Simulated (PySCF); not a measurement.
The metal is changed in M(NH3)4 2+. All species are isolated molecules in the gas phase. Multiplicities are imposed and need not be those of the ground state.

The charge on the central atom (meta-Löwdin) from two functionals at the same geometries (PBE-D3(BJ)/def2-SVP), both in PySCF: PBE-D3(BJ)/def2-TZVP and TPSSh-D3(BJ)/def2-TZVP. 

```
species                                                  PBE-D3(BJ)/def2-TZVP (e)  TPSSh-D3(BJ)/def2-TZVP (e)
-------------------------------------------------------  ------------------------  --------------------------
M = Fe, multiplicity 3 ([Fe(NH3)4]2+ (excited triplet))                      0.85                        0.96
M = Co, multiplicity 2 ([Co(NH3)4]2+ (excited doublet))                      0.81                        0.90
M = Co, multiplicity 4                                                       1.02                        1.13
M = Ni, multiplicity 3 ([Ni(NH3)4]2+)                                        0.98                        1.09
M = Cu, multiplicity 2 ([Cu(NH3)4]2+)                                        0.93                        1.02
M = Zn, multiplicity 1                                                       1.23                        1.26
```

Over these rows, drawn at random from the members with no instability flagged (it was tested for open shells, ions and some series alone), PBE minus TPSSh-D3(BJ): mean -0.09 e, from -0.12 e to -0.04 e.
